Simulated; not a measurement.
Mulliken charges of C2HAu (`C#[C][Au]`) from B3LYP/def2-TZVPP (PBE0-D4/def2-TZVP geometry).

| atom | x (Å) | y (Å) | z (Å) | charge (e) |
| --- | --- | --- | --- | --- |
| C1 | -0.200 | 0.720 | -0.322 | 0.058 |
| C2 | 0.096 | -0.347 | 0.155 | -0.599 |
| Au3 | 0.566 | -2.036 | 0.911 | 0.307 |
| H4 | -0.462 | 1.663 | -0.744 | 0.234 |

By hand: the dipole of these point charges (1 e Å = 4.8032 D).

Σ q r = (-0.003, 0.014, -0.006) e Å, of length 0.016 e Å = 0.08 D.

How does the dipole of the full density compare? (Estimate.)

The calculation gave: (0.120, -0.430, 0.192) e Å, 2.33 D; the point charges give 0.03 times that, at 177° from its direction, so they point the opposite way.

Point charges leave out the atoms' own dipoles, such as those of lone pairs, and Mulliken's split depends on the basis, so the two needn't agree.

B3LYP here is the variant with VWN-RPA as its local correlation; programs differ in this.

Wall times of runs on this molecule (4 atoms): PBE0-D4/def2-TZVPP single point, 1.5 s; PBE0-D4/def2-TZVP relaxation, 9.5 s; PBE0-D4/def2-TZVP vibrational analysis, 29 s. They ran on 2 threads (processor not recorded). The program was a development build.
